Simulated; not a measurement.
`C[SiH](N)N` + H• → `C[Si](N)N`• + H₂  (hydrogen abstraction from the Si–H bond)

Program: an electronic-structure code. Geometries: PBE0-D4/def2-TZVP. ΔE: electronic, gas phase. CCSD(T)/CBS is the MP2 limit (def2-TZVPP, def2-QZVPP) plus CCSD(T) − MP2 in def2-TZVPP, frozen cores. This one scheme is used for every species, atoms too. DFT in def2-TZVPP. B3LYP here is the variant with VWN-RPA as its local correlation; programs differ in this. No spin–orbit coupling; open shells (•) take unrestricted orbitals. One conformer a species, not always the lowest.

| level | ΔE (kJ/mol) |
| --- | --- |
| r2SCAN-D4 | -56.8 |
| B3LYP-D4 | -56.4 |
| PBE-QIDH | -35.4 |
| B3LYP | -57.3 |
| r2SCAN0 | -51.6 |
| BHLYP | -43.6 |
| HF/CBS(def2) | -17.7 |
| MP2/CBS(def2) | -32.4 |

(1) What does CCSD(T)/CBS give? (Best estimate.)

(2) What do rigid-rotor, harmonic-oscillator terms from PBE0-D4/def2-TZVP frequencies (298.15 K, 1 bar) make of the CCSD(T)/CBS value? (Estimate.)

Largest T1 diagnostic among the species: 0.013.

## Answers

(1) The program gave: -43.0 kJ/mol. The listed levels differ from it by -13.8, -13.4, 7.6, -14.3, -8.6, -0.6, 25.3, 10.6 kJ/mol.

(2) The calculation gave: ΔZPE = +1.7 kJ/mol, ΔH = -38.7 kJ/mol, ΔS = 24 J/(mol·K), ΔG = -45.9 kJ/mol. Open shells count their whole term as degenerate.

In def2-TZVPP, CCSD(T) changes the Hartree–Fock value by −25.5 kJ/mol (the triples alone add −0.5 kJ/mol) and MP2 changes it by −14.9 kJ/mol. From r2SCAN to r2SCAN0 (25 % exact exchange), in def2-TZVPP and without D4, ΔE moves by +5.5 kJ/mol. At CCSD(T), def2-SVP lies +10.7 kJ/mol from the extrapolated value and def2-TZVPP +1.3 kJ/mol.

CCSD(T)/CBS has its own doubt, a few kJ/mol and more with outer-core shells, so smaller differences from it don't rank the levels.

Wall times of runs on species here (2 to 12 atoms): CCSD(T)/def2-QZVPP single point, 0.15 s on 2 threads; B3LYP-D4/def2-TZVPP single point (3 runs), 0.1 to 4.5 s each on 2 to 4 threads; MP2/def2-QZVPP single point (2 runs), 18 to 22 s each on 4 threads; PBE0-D4/def2-TZVP vibrational analysis (3 runs), 0.15 s to 1.9 min each on 2 to 4 threads. The processor was Arm Neoverse V2 (where recorded). Some hosts were shared with other jobs. The program was a development build.
